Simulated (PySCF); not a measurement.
Someone meant to run PBE/6-31G*, TDA (PySCF) on NO (SMILES [N]=O), doublet, geometry from GFN2-xTB.

PySCF was given this input:
```python
from pyscf import gto, scf, dft, tdscf

mol = gto.Mole()
mol.atom = '''
    N    -0.00000000   -0.00000000   -0.61623737
    O     0.00000000    0.00000000    0.53920770
'''
mol.basis = '6-31g*'
mol.spin = 1
mol.verbose = 4
mol.build()

mf = dft.UKS(mol)
mf.xc = 'pbe'
mf.kernel()
td = mf.TDA()
td.nstate = 5
td.kernel()
td.analyze()
```

The log (banner, timings and long lists left out):

```
PySCF version 2.14.0

[INPUT] verbose = 4
[INPUT] num. atoms = 2
[INPUT] num. electrons = 15
[INPUT] charge = 0
[INPUT] spin (= nelec alpha-beta = 2S) = 1
[INPUT] symmetry False subgroup None
[INPUT] Mole.unit = angstrom
[INPUT] Symbol           X                Y                Z      unit          X                Y                Z       unit  Magmom
[INPUT]  1 N      0.000000000000   0.000000000000  -0.616237370000 AA    0.000000000000   0.000000000000  -1.164519857022 Bohr   0.0
[INPUT]  2 O      0.000000000000   0.000000000000   0.539207700000 AA    0.000000000000   0.000000000000   1.018954877257 Bohr   0.0

nuclear repulsion = 25.647193952301
number of shells = 12
number of NR pGTOs = 54
number of NR cGTOs = 28
basis = 6-31g*
ecp = {}

******** <class 'pyscf.dft.uks.UKS'> ********
method = UKS
initial guess = minao
damping factor = 0
level_shift factor = 0
DIIS = <class 'pyscf.scf.diis.CDIIS'>
diis_start_cycle = 1
diis_space = 8
diis_damp = 0
SCF conv_tol = 1e-09
SCF conv_tol_grad = None
SCF max_cycles = 50
direct_scf = True
direct_scf_tol = 1e-13
number electrons alpha = 8  beta = 7
XC library pyscf.dft.libxc version 7.1.2
    S. Lehtola, C. Steigemann, M. J. T. Oliveira, and M. A. L. Marques,  SoftwareX 7, 1–5 (2018)
XC functionals = pbe
    J. P. Perdew, K. Burke, and M. Ernzerhof,  Phys. Rev. Lett. 77, 3865 (1996)
    J. P. Perdew, K. Burke, and M. Ernzerhof,  Phys. Rev. Lett. 78, 1396 (1997)
    J. P. Perdew, K. Burke, and M. Ernzerhof,  Phys. Rev. Lett. 77, 3865 (1996)
    J. P. Perdew, K. Burke, and M. Ernzerhof,  Phys. Rev. Lett. 78, 1396 (1997)
radial grids:
    Treutler-Ahlrichs [JCP 102, 346 (1995); DOI:10.1063/1.469408] (M4) radial grids

becke partition: Becke, JCP 88, 2547 (1988); DOI:10.1063/1.454033
pruning grids: <function nwchem_prune>
grids dens level: 3
symmetrized grids: False
atomic radii adjust function: <function treutler_atomic_radii_adjust>
small_rho_cutoff = 0
Set gradient conv threshold to 3.16228e-05
tot grids = 27984
init E= -129.983030905423

cycle= 1 E= -129.704280108027  delta_E= 0.279  |g|= 0.373  |ddm|= 1.34
cycle= 2 E= -129.154120035937  delta_E= 0.55  |g|= 1.24  |ddm|= 0.794
cycle= 3 E= -129.754064530363  delta_E= -0.6  |g|= 0.0521  |ddm|= 0.665
cycle= 4 E= -129.755234987031  delta_E= -0.00117  |g|= 0.00601  |ddm|= 0.0565
cycle= 5 E= -129.755250847441  delta_E= -1.59e-05  |g|= 0.00123  |ddm|= 0.00701
cycle= 6 E= -129.755251602416  delta_E= -7.55e-07  |g|= 0.000341  |ddm|= 0.00137
cycle= 7 E= -129.755251699963  delta_E= -9.75e-08  |g|= 0.000125  |ddm|= 0.000463
cycle= 8 E= -129.755251714856  delta_E= -1.49e-08  |g|= 3.48e-05  |ddm|= 0.000202
cycle= 9 E= -129.755251716003  delta_E= -1.15e-09  |g|= 1.92e-06  |ddm|= 5.89e-05
cycle= 10 E= -129.755251716011  delta_E= -7.73e-12  |g|= 4.45e-07  |ddm|= 8.96e-06
Extra cycle  E= -129.755251716012  delta_E= -3.41e-13  |g|= 7.04e-07  |ddm|= 6.54e-06
converged SCF energy = -129.755251716012  <S^2> = 0.75139074  2S+1 = 2.0013903
<class 'pyscf.tdscf.uks.TDA'> does not have attributes  nstate

******** <class 'pyscf.tdscf.uks.TDA'> for <class 'pyscf.dft.uks.UKS'> ********
nstates = 3
deg_eia_thresh = 1.000e-03
wfnsym = None
conv_tol = 1e-05
eigh lindep = 1e-12
eigh level_shift = 0
eigh max_cycle = 100

Excitation energies (eV)
[0.12941081 6.42083305 7.06904287]

** Excitation energies and oscillator strengths **
Excited State   1:      0.12941 eV   9580.67 nm  f=0.0000
       8a ->    9a      0.99976
Excited State   2:      6.42083 eV    193.10 nm  f=0.0001
       7a ->    9a      0.67566
       7b ->    8b     -0.73482
Excited State   3:      7.06904 eV    175.39 nm  f=0.0001
       5a ->    9a     -0.74408
       5b ->    8b      0.65329
       6b ->    9b      0.13307

** Transition electric dipole moments (AU) **
state          X           Y           Z        Dip. S.      Osc.
  1        -0.0000     -0.0000      0.0000      0.0000      0.0000
  2        -0.0287      0.0038      0.0000      0.0008      0.0001
  3         0.0000      0.0000     -0.0284      0.0008      0.0001

** Transition velocity dipole moments (imaginary part, AU) **
state          X           Y           Z        Dip. S.      Osc.
  1         0.0000      0.0000      0.0000      0.0000      0.0000
  2        -0.0002      0.0000      0.0000      0.0000      0.0000
  3         0.0000      0.0000     -0.0089      0.0001      0.0002

** Transition magnetic dipole moments (imaginary part, AU) **
state          X           Y           Z
  1         0.0000     -0.0000      1.0007
  2        -0.0055     -0.0420     -0.0000
  3         0.0000     -0.0000     -0.0000
```

**Question.** What went wrong, and how is it mended?

**Answer.** td.nstate is no attribute, so the default of three states ran. The run ends without an error and gives excitation energies of 0.13, 6.42, 7.07 eV, where the correct input gives 0.13, 6.42, 7.07, 7.31, 8.60 eV. (In both runs the 0.13 eV root is no real excitation: it is the other component of the degenerate ²Π ground state, lifted from zero in this calculation, whose UKS reference breaks the symmetry by putting the odd electron in one of the two π* orbitals.) Mend: td.nstates.
```diff
 td = mf.TDA()
-td.nstate = 5
+td.nstates = 5
 td.kernel()
```
